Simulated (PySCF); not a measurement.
## Magnetic susceptibility: `C[S](C)->[Cu][SH]`, C2H7CuS2

Cartesian coordinates in Å; atom numbers follow the order of the lines, from 1:
```xyz
12

Cu   -0.8225   -0.4108   -1.4848
S    -0.6837   -0.3536    0.7218
C    -0.2811    1.4015    1.0048
C     0.9723   -1.0679    0.9888
H     0.5093    1.7162    0.3303
H     0.0217    1.5232    2.0416
H    -1.1835    1.9733    0.8127
H     1.6901   -0.6081    0.3161
H     1.2540   -0.9069    2.0258
H     0.8999   -2.1316    0.7853
S    -0.6101   -0.2868   -3.6192
H    -1.7663   -0.8485   -3.9231
```

Computed, not measured: PySCF 2.14.0, GIAO PW91/def2-SVP (def2-TZVP on Cu) magnetisability, rotational g tensor and spin-rotation constants, non-relativistic, gas phase. Geometry: GFN2-xTB.

Problem. How diamagnetic is it, and how anisotropic?

Solution. Isotropic -1526 × 10⁻³⁰ J/T², or -91.9 × 10⁻⁶ cm³/mol; principal values -1566, -1537, -1475 × 10⁻³⁰ J/T², anisotropy 81 × 10⁻³⁰ J/T² (root of half the summed squared differences of the principal values). The susceptibility is in cgs units.

Problem. Split it along the inertial axes a, b, c into diamagnetic and paramagnetic parts about the centre of mass, with the quadrupole moment.

Solution. 
| axis | χ (10⁻⁶ cm³/mol) | diamagnetic (10⁻⁶ cm³/mol) | paramagnetic (10⁻⁶ cm³/mol) | summed x² of all electrons (Å²) | quadrupole Θ (D Å) |
| --- | --- | --- | --- | --- | --- |
| a | -93.5 | -344.8 | 251.4 | 269.0 | -3.33 |
| b | -92.5 | -1268.3 | 1175.8 | 51.4 | +3.23 |
| c | -89.7 | -1359.3 | 1269.6 | 29.9 | +0.10 |

Anisotropies 2χaa − χbb − χcc = -4.7 and 2χbb − χaa − χcc = -1.9 × 10⁻⁶ cm³/mol. Θ is traceless in Buckingham's convention.

Problem. And the rotational g tensor?

Solution. 
```csv
axis,rotational constant (GHz),g,nuclear part,electronic part
a,5.3238,+0.0032,0.6319,-0.6288
b,1.0008,-0.0016,0.5512,-0.5528
c,0.9397,-0.0020,0.5585,-0.5605
```
Asymmetric top; isotopes 12C, 63Cu, 1H, 32S; no vibrational averaging.

Timing: the PySCF run behind this (12 atoms in its input) took 44 s of wall time on one thread of Arm Neoverse N1, with a peak memory of 1.1 GiB. The host was shared, so the time is rough.
